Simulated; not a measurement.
Program: an electronic-structure code. Geometries: PBE0-D4/def2-TZVP. ΔE: electronic, gas phase. CCSD(T)/CBS is the MP2 limit (def2-TZVPP, def2-QZVPP) plus CCSD(T) − MP2 in def2-TZVPP, frozen cores. This one scheme is used for every species. DFT in def2-TZVPP. B3LYP here is the variant with VWN-RPA as its local correlation; programs differ in this. One conformer a species, not always the lowest.

Reaction (formal exchange of groups at the Si–F bond): `CO[SiH](F)S` + `C=CC(C)Cl` → `CO[SiH2]S` + `C=CC(C)(F)Cl`

(1) Is it downhill or uphill in electronic energy at CCSD(T)/CBS, and by how much? (Estimate.)

(2) What do these levels give: PBE0-D4, B3LYP-D4, B2PLYP, PBE0, MP2/def2-QZVPP, CCSD/CBS(def2)? (Estimate.)

Largest T1 diagnostic among the species: 0.012.

Results:

(1) Computed: Uphill: ΔE = +2.31 eV.

(2) Computed: PBE0-D4 2.17, B3LYP-D4 2.22, B2PLYP 2.28, PBE0 2.17, MP2/def2-QZVPP 2.39, CCSD/CBS(def2) 2.34 eV.

From PBE to PBE0 (25 % exact exchange), in def2-TZVPP and without D4, ΔE moves by +0.07 eV.

Wall-clock times of runs on species here: PBE0-D4/def2-TZVP vibrational analysis (3 runs), 42 s to 2.8 min each. They ran on 2 to 4 threads of various AMD EPYC, Arm Neoverse and Intel Xeon processors, plus one NVIDIA H100 GPU for one of the runs. Shared hosts and GPUs; development build.
